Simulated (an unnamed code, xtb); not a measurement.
One start relaxed at several levels (xtb for GFN2-xTB, else the unnamed code in def2-TZVP; correlated levels with the program's default frozen cores; the unnamed code runs restricted): [AlHF]+, start shape: bent 90.

```xyz
3

Al    -0.2531    -0.4825    -0.6002
H      0.0330     1.0704    -0.5843
F      0.2200    -0.5879     1.1844
```
Charge +1, spin multiplicity 1.

Bonds are judged by distance (1.2 times the sum of covalent radii, 1.32 for bridging hydrogen, 1.5 where pieces are held stiffly; atoms across a flat four-ring of two O, N, S or halogen bridges, and doubly bridged s-block atoms, are not joined).

```csv
level,first stationary point,lowering from it (kcal/mol),final structure,point group,Al–F bonds (Å),Al–H bonds (Å),lowest mode (cm⁻¹),"rough cost (core-s, shared machine)"
GFN2-xTB,minimum,0.0,"same bonds, linear",C∞v,1.611,1.505,476,-
HF,minimum,0.0,"same bonds, linear",C∞v,1.573,1.532,415,8
MP2,minimum,0.0,"same bonds, linear",C∞v,1.601,1.538,393,20
CCSD(T),minimum,0.0,"same bonds, linear",C∞v,___,___,___,100
```

### Question
Estimate the withheld CCSD(T) entries.

### Answer

- CCSD(T), Al–F bonds (Å): 1.597
- CCSD(T), Al–H bonds (Å): 1.544
- CCSD(T), lowest mode (cm⁻¹): 382
